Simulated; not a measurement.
Consider the germylene formation by 1,1-elimination: `[SiH3]C[CH2][GeH3]` → `CC[SiH3]` + `[GeH2]`.

Program: an electronic-structure code. Geometries: PBE0-D4/def2-TZVP. ΔE: electronic, gas phase. CCSD(T)/CBS is the MP2 limit (def2-TZVPP, def2-QZVPP) plus CCSD(T) − MP2 in def2-TZVPP, frozen cores. Functionals use def2-TZVPP. For Ge outer-core shells are correlated without core-valence functions, which leaves a few kJ/mol of doubt a bond. Scalar relativity is left out up to krypton. Each species was taken in one conformer, which may not be the lowest.

| species | PBE-D4 energy (Eh) |
| --- | --- |
| `[SiH3]C[CH2][GeH3]` | -2448.16114 |
| `CC[SiH3]` | -370.28182 |
| `[GeH2]` | -2077.82315 |

**Question.** Work out ΔE.

**Answer.** ΔE = (-370.28182) + (-2077.82315) − (-2448.16114) = 0.05617 Eh = +147.5 kJ/mol. CCSD(T)/CBS gives +153.9 kJ/mol.

Largest T1 diagnostic among the species: 0.012.

From PBE to PBE0 (25 % exact exchange), in def2-TZVPP and without D4, ΔE moves by +9.6 kJ/mol. The D4 term adds +14.2 kJ/mol with B3LYP and +7.8 kJ/mol with PBE0; it sums over pairs of atoms, weighted by their polarisabilities, and B3LYP, whose exchange is more repulsive, gets the larger term.

B3LYP here is the variant with VWN-RPA as its local correlation; programs differ in this.

Wall times of runs on species here (3 to 14 atoms): PBE0-D4/def2-TZVPP single point (3 runs), 0.55 to 3 s each on 2 threads, plus one NVIDIA H100 GPU for one of the runs; PBE0-D4/def2-TZVP vibrational analysis (2 runs), 3 s to 1.7 min each on 2 threads. The processor was AMD EPYC 7R13 (where recorded). Some hosts and some GPUs were shared, and the program was a development build.
